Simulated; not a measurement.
Values are calculated unless marked as measured or tabulated.
Q: The table gives one normalised radial function P(r) = r R(r) (large component) of Lr68+ in [Ar] 3d10 4s2 4p5 (r in bohr). Level of theory: Dirac Kohn-Sham, relativistic LDA (MacDonald-Vosko exchange, VWN5 correlation), spin-unpolarised, spherical densities, finite nucleus; open shells fill j = l - 1/2 first; Fermi nuclear charge, rms radius 5.95 fm (estimated from 0.836 A^(1/3) + 0.57 fm) (a radial shooting solver on a logarithmic mesh with Libxc functionals).

r           P
0.0006953  0.0003
0.000784   0.0003
0.0008839  0.0004
0.0009966  0.0006
0.001115   0.0007
0.001257   0.0009
0.001417   0.0012
0.001598   0.0015
0.001802   0.0019
0.002015   0.0024
0.002272   0.0031
0.002562   0.0041
0.002888   0.0053
0.00323    0.0068
0.003642   0.0089
0.004107   0.0117
0.00463    0.0153
0.005221   0.0201
0.005839   0.0260
0.006584   0.0341
0.007423   0.0449
0.00837    0.0591
0.009362   0.0763
0.01056    0.1002
0.0119     0.1312
0.01342    0.1714
0.01513    0.2229
0.01692    0.2838
0.01908    0.3656
0.02151    0.4677
0.02426    0.5938
0.02713    0.7358
0.03059    0.9164
0.03449    1.1278
0.03889    1.3690
0.04384    1.6361
0.04904    1.9018
0.05529    2.1923
0.06234    2.4717
0.07029    2.7182
0.07862    2.8968
0.08864    3.0095
0.09995    3.0204
0.1127     2.9165
0.1271     2.6974
0.1421     2.4011
0.1602     2.0123
0.1807     1.5879
0.2037     1.1711
0.2278     0.8232
0.2569     0.5196
0.2896     0.2981
0.3266     0.1535
0.3682     0.0700
0.4118     0.0297
0.4643     0.0102
0.5236     0.0030
0.5903     0.0007
0.6603     0.0002
0.7444     0.0000
0.8394     0.0000

Which n and l does it have? It may be an empty orbital.

A: n = 3, l = 2: the number of nodes gives n - l - 1 = 0, the rise at small r points to l (for j = l - 1/2 the large component starts outside the nucleus as r^gamma with gamma = sqrt(l^2 - (Z/c)^2) = 1.85 and the r^(l+1) term takes over further out; the orbital of l - 1 with the same j starts with the same power, but with a larger coefficient, and does not steepen), and the extent must fit the shell. The curve is that of 3d3/2; the two j differ most near the nucleus, where j = l - 1/2 has the larger amplitude, and in heavy atoms j = l - 1/2 is also the more compact. 3d3/2: eigenvalue -9305.5 eV, 0 radial nodes, <r> = 0.114 bohr, 90 % of the charge inside 0.176 bohr.

Run time: the run behind this took 0.07 s of wall time on one thread (processor not recorded).
